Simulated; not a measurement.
Trend from Mn+ to Bh+: ionisation energy by Delta-SCF between NIST ground configurations, and size. Method: Dirac Kohn-Sham, LDA (Slater exchange, Perdew-Wang correlation), spin-unpolarised, spherical densities, point nucleus; open shells are shared between the two j in proportion to 2j + 1; computed with a radial shooting solver on a logarithmic mesh with Libxc functionals.

species      configuration  configuration of the ion  IE (eV)  NIST (eV)       kind  outermost  <r> outermost (bohr)
Mn+           [Ar] 3d5 4s1                  [Ar] 3d5   15.870     15.640       exp.      4s1/2                  2.78
Tc+           [Kr] 4d5 5s1                  [Kr] 4d5   15.195     15.260  semi-emp.      5s1/2                  3.01
Re+      [Xe] 4f14 5d5 6s1             [Xe] 4f14 5d5   16.672       16.6  semi-emp.      6s1/2                  2.85
Bh+      [Rn] 5f14 6d4 7s2         [Rn] 5f14 6d4 7s1   19.213       17.5  semi-emp.      7s1/2                  2.68

Reference values: NIST Atomic Spectra Database (exp. = measured, semi-emp. = semi-empirical, theory = theoretical value adopted there). Spin polarisation and multiplet splitting are left out, so open shells lie too high by an amount that depends on their filling. Sharing an open shell by 2j + 1 raises it above the true ground level by a part of the spin-orbit splitting, which enters the differences from NIST.

Beside tabulated values, note that spin-unpolarised runs miss the spin-polarisation part of the exchange energy of open shells.

Cost: 8 timed runs behind this needed 0.09 to 0.25 s of wall time each (median 0.17 s), on one thread (processor not recorded).
